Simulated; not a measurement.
The numbers below are computed, except where a source is named.
Species: Sm+. Configuration: [Xe] 4f6 6s1.

Level of theory: Dirac Kohn-Sham, BLYP, spin-unpolarised, spherical densities, point nucleus; open shells fill j = l - 1/2 first (a radial shooting solver on a logarithmic mesh with Libxc functionals).

Energy parts (eV):
| part | energy |
|---|---|
| total | -283955.08 |
| kinetic | 307946.43 |
| electron-nucleus | -695444.07 |
| Hartree | 109993.20 |
| exchange-correlation | -6450.64 |

Orbitals (lengths in bohr, moments of r in powers of bohr):
| orbital | occ. | eigenvalue (eV) | <r> |
|---|---|---|---|
| 1s1/2 | 2 | -46645.19 | 0.02274 |
| 2s1/2 | 2 | -7623.170 | 0.09648 |
| 2p1/2 | 2 | -7225.986 | 0.08072 |
| 2p3/2 | 4 | -6622.876 | 0.08735 |
| 3s1/2 | 2 | -1674.128 | 0.2546 |
| 3p1/2 | 2 | -1503.261 | 0.2442 |
| 3p3/2 | 4 | -1381.165 | 0.2570 |
| 3d3/2 | 4 | -1084.864 | 0.2286 |
| 3d5/2 | 6 | -1058.343 | 0.2326 |
| 4s1/2 | 2 | -336.9867 | 0.5792 |
| 4p1/2 | 2 | -271.5142 | 0.5934 |
| 4p3/2 | 4 | -244.6929 | 0.6224 |
| 4d3/2 | 4 | -137.0031 | 0.6652 |
| 4d5/2 | 6 | -132.2159 | 0.6756 |
| 5s1/2 | 2 | -49.0791 | 1.411 |
| 5p1/2 | 2 | -31.5766 | 1.595 |
| 5p3/2 | 4 | -28.0387 | 1.692 |
| 4f5/2 | 6 | -8.4744 | 1.005 |
| 6s1/2 | 1 | -8.4417 | 3.895 |
| 4f7/2 | 0 | -7.9365 | 1.025 |

The highest occupied level is 6s1/2 at -8.442 eV. Summed over all electrons, <r^2> = 58.60 bohr^2, which gives a Langevin (diamagnetic) susceptibility term of -46.4 x 10^-6 cm^3/mol.

Time and hardware: the run behind this needed 0.2 s (wall time) on one thread (processor not recorded).
